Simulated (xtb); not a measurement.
Input for xtb (pyridine radical anion; in the gas phase it is unbound and loses its extra electron, which the small basis here holds on the molecule):
```
$ xtb mol.xyz --gfn 2 --chrg -1 --uhf 1 --hess --json

# file mol.xyz
11

C     -0.46926224     1.33866977     0.04416804
C     -1.34063257     0.23148516    -0.15690653
C     -0.83980818    -1.03142517    -0.19098206
N      0.48338475    -1.37895722    -0.04549729
C      1.30347217    -0.29127439     0.14734094
C      0.90633428     1.00744257     0.19778368
H     -0.82752945     2.36070275     0.07788898
H     -2.41048909     0.40080075    -0.28333621
H     -1.50399295    -1.88567391    -0.34506022
H      2.35844679    -0.55183637     0.26463705
H      1.63925076     1.79931966     0.35592693
```

Estimate the total energy that GFN2-xTB run with xtb returns for this input.

-16.284240 Ha

Give the partial charges in atom order at the level GFN2-xTB.

C1 -0.12, C2 -0.07, C3 0.02, N4 -0.42, C5 0.02, C6 -0.07, H7 -0.08, H8 -0.07, H9 -0.07, H10 -0.07, H11 -0.07

What is the computed zero-point energy (GFN2-xTB)?

49.8 kcal/mol

Give the harmonic frequencies (imaginary ones negative) at the level GFN2-xTB.

242, 353, 420, 542, 559, 573, 615, 714, 798, 844, 849, 958, 988, 1039, 1081, 1170, 1217, 1302, 1339, 1402, 1501, 1662, 2893, 2898, 2925, 2932, 2999 cm⁻¹
